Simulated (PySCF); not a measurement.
Structure problem from calculated spectra and properties.

Elements present: C, Ge and H. Monoisotopic mass: 160.0307 u.

* 1H NMR: chemical shifts (computed TMS as zero) by class: 4.90 (1 H), 2.20 (1 H), 2.09 (1 H), 1.58 (2 H), 1.25 (2 H), 1.14 (6 H), 1.02 (1 H) ppm [GIAO PBE0/pcSseg-1]
* Rotational structure: rotational constants A, B, C: 3.322, 1.239, 1.165 GHz [PBE0-D3(BJ)/def2-SVP]
* XPS: C1s 289.6 (×2), C1s 290.0, C1s 290.3, C1s 290.4 (×2) eV [ΔSCF SCAN, pcX-2 on the ionised atom, pcseg-1 elsewhere, spin-free X2C]
* Polarisability: 102.7 au [PBE0/def2-SVPD]
* UV, first state: lowest singlet excitation: 6.59 eV (188 nm, f = 0.007) [TDDFT PBE0/def2-SVPD]
* UV, strongest line: among the 10 lowest singlet transitions: S4 at 7.11 eV (174 nm, f = 0.099) [TDDFT PBE0/def2-SVPD]
* Triplet: lowest triplet excitation (Tamm–Dancoff): 6.29 eV [TDA PBE0/def2-SVPD]
* Dipole: 0.67 D [PBE0/def2-SVPD]
* 13C NMR: chemical shifts (computed TMS as zero) by class: 23.9 (1 C), 19.6 (2 C), 19.2 (1 C), 15.6 (2 C) ppm [GIAO PBE0/pcSseg-1]

The electronic properties come from PySCF, for the isolated species, density fitting. Levels stand in brackets. Geometry: PBE0-D3(BJ)/def2-SVP, one conformer, isolated molecule. The calculation (core ionisation apart) is non-relativistic and has no spin–orbit coupling, an omission that weighs most on germanium. NMR classes are plain means over equivalent atoms (diastereotopic ones count apart unless rotation or inversion swaps them), as if these changed places fast.

Question: Which formula fits the mass and the elements?

Answer: C6H14Ge (calculated 160.0307). No other formula that holds each of these elements comes within 0.0003 u with a fitting electron parity and a possible valence count.

Question: What is the compound? Reason from the data.

Answer: Numbering: `[CH3:1][CH:2]([CH3:3])[GeH:4]1[CH2:5][CH2:6][CH2:7]1`. 6 carbons fall into 4 classes; from least to most shielded: four-membered-ring carbon [C6] (23.9 ppm), methyl carbon [C1/C3] (19.6 ppm, 2 C), chain sp3 carbon bound to germanium [C2] (19.2 ppm), ring sp3 carbon bound to germanium [C5/C7] (15.6 ppm, 2 C, up to 3.1 ppm apart in this geometry). Hydrogen classes from least to most shielded: 1 H on a germanium bonded to 3 C and H, Ge4 (4.90 ppm), 1 H on a four-membered-ring carbon, C6 (2.20 ppm), 1 H on a four-membered-ring carbon, C6 (2.09 ppm), 2 H on 2 like atoms (sp3 carbon bound to germanium), C5/C7 (1.58 ppm), 2 H on 2 like atoms (sp3 carbon bound to germanium), C5/C7 (1.25 ppm), 6 H on 2 methyl carbons, C1/C3 (1.14 ppm, a mean of values up to 0.6 ppm apart in this geometry), 1 H on an sp3 carbon bound to germanium, C2 (1.02 ppm). The core levels belong to: C1s 289.6 eV, sp3 carbon bound to germanium [C5/C7]; C1s 290.0 eV, sp3 carbon bound to germanium [C2]; C1s 290.3 eV, four-membered-ring carbon [C6]; C1s 290.4 eV, methyl carbon [C1/C3]. One atom of each topological class was ionised and stands for its class. No core level of Ge was computed. The optimised geometry has point group C1 and is an asymmetric top. Structure: `C[CH](C)[GeH]1[CH2]C[CH2]1`. Computed isomers that give other values at the same levels: `C=C(C)[C@@H](C)[CH2][GeH3]` (rotational constant A: 2.461 GHz; this holds for the one conformer computed); `CC[C@@H]1C[CH2][Ge@H]1[CH3]` (smallest rotational constant: 0.918 GHz; this holds for the one conformer computed); `CC[C@@H]1C[CH2][Ge@@H]1[CH3]` (rotational constant A: 2.230 GHz; this holds for the one conformer computed). The assignments are read from this structure; whether some other isomer fits the data as well wasn't checked. NMR values of atoms bound to Ge lack the spin–orbit term that these neighbours bring.

The values belong to the conformer `[CH3:1][CH:2]([CH3:3])[GeH:4]1[CH2:5][CH2:6][CH2:7]1`: C1–C2–Ge4–C5 164°.

Time and hardware: 7 timed runs behind this (inputs of 21 atoms) needed 54 s to 7.4 min of wall time each (median 2.7 min), on one thread of Arm Neoverse N1 or Arm Neoverse V1 (where recorded). Of these: PBE0/pcSseg-1 NMR shielding, 54 s; PBE0-D3(BJ)/def2-SVP geometry optimisation (4 runs), 2.6 to 4.2 min each; TDDFT PBE0/def2-SVPD, 7.4 min. The times give a sense of scale, and aren't a controlled comparison. Some hosts were shared with other jobs, which can slow a run.
